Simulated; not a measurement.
Polarisability of the dubnium ion Db+, [Rn] 5f14 6d2 7s2, at imaginary frequency. All-electron calculation, scalar-relativistic Kohn-Sham, exchange-only LDA, spin-polarised, spherical densities, finite nucleus; open shells are filled with parallel spins first (spin-orbit coupling, left out, can overturn this in heavy ions); Fermi nuclear charge, rms radius 5.96 fm (estimated from 0.836 A^(1/3) + 0.57 fm). Program: a radial shooting solver on a logarithmic mesh with Libxc functionals. Response by self-consistent Sternheimer equations with the Hartree and adiabatic exchange-only LDA kernel, the relativistic mass of each level held fixed and spin-orbit coupling left out.

w (hartree)  alpha1(iw) (bohr^3)
0.00266                    41.42
0.0143                     41.31
0.0360                     40.72
0.0697                     38.99
0.118                      35.41
0.186                      29.86
0.280                      23.16
0.413                      16.65
0.605                      11.32
0.892                      7.402
1.35                       4.647
2.12                       2.725
3.59                       1.403
6.94                      0.5571
17.5                      0.1266

Static values: alpha1 = 41.42 bohr^3 (6.138 angstrom^3; uncoupled 79.15). C6 = 446.8, triple-dipole C9 = 12630 atomic units. One-pole (London) frequency 4 C6 / (3 alpha1^2) = 0.347 hartree, against 0.379 for minus the highest occupied eigenvalue.

The run behind this took 2.6 s on one thread (processor not recorded).
